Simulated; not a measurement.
Pa89+, 2 electrons, occupied as [He].

All-electron calculation, Dirac Kohn-Sham, relativistic LDA (MacDonald-Vosko exchange, VWN5 correlation), spin-unpolarised, spherical densities, finite nucleus; Fermi nuclear charge, rms radius 5.6995 fm. Program: a radial shooting solver on a logarithmic mesh with Libxc functionals.

Energy parts (eV):
part                      energy
total                 -254573.79
kinetic                336164.11
electron-nucleus      -593669.46
Hartree                  3762.36
exchange-correlation     -830.81

Orbitals (lengths in bohr, moments of r in powers of bohr; r(max) is where P^2 peaks):
| orbital | occ. | eigenvalue (eV) | r(max) | <r^4> | <r> |
|---|---|---|---|---|---|
| 1s1/2 | 2 | -125399.5 | 0.008316 | 2.060e-07 | 0.01388 |

The highest occupied level is 1s1/2 at -125400 eV. Summed over all electrons, <r^2> = 0.0005395 bohr^2, which gives a Langevin (diamagnetic) susceptibility term of -0.000427 x 10^-6 cm^3/mol. The density falls to 0.001 e/bohr^3 at r = 0.10 bohr. The electron density at the nucleus is 4.547e+06 e/bohr^3.

Time and hardware: the run behind this needed 0.01 s of wall time on one thread (processor not recorded).
